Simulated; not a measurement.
Spin states of KI, started from a rough parent molecule geometry. Each multiplicity (1, 3) was relaxed separately, from its own r2SCANh/def2-TZVP with def2 ECPs geometry; that of the singlet:

```xyz
2

K     -1.0293    -0.7119    -0.8987
I      1.0293     0.7119     0.8987
```

Charge 0. Energies are electronic, without zero-point terms. Runs at multiplicity 5 are not shown (unconverged, doubtful or too high), so this orders the listed states alone. The multiplicity alone is fixed; the spatial state is the one that the search reached.

Results with frozen-core CCSD(T)/def2-TZVP with def2 ECPs (restricted for the singlet, unrestricted otherwise):

```
state    ΔE (kcal/mol)  <S²> of the reference  point group                                        bonding  Hessian
-------  -------------  ---------------------  -----------  ---------------------------------------------  -------
singlet            0.0                   0.00          C∞v                                     same bonds  minimum
triplet           77.1                   2.01          C∞v  separated K + I (closest contact K···I 4.9 Å)  minimum
```

- singlet: Bond lengths (Å): K1–I2 3.100.
- triplet: Shortest distance (Å): K1···I2 4.93.

Frozen orbitals beyond the core potentials: 9. Spin–orbit coupling is left out, which matters for heavy atoms.
triplet: Which piece holds the spin is not read from the run.
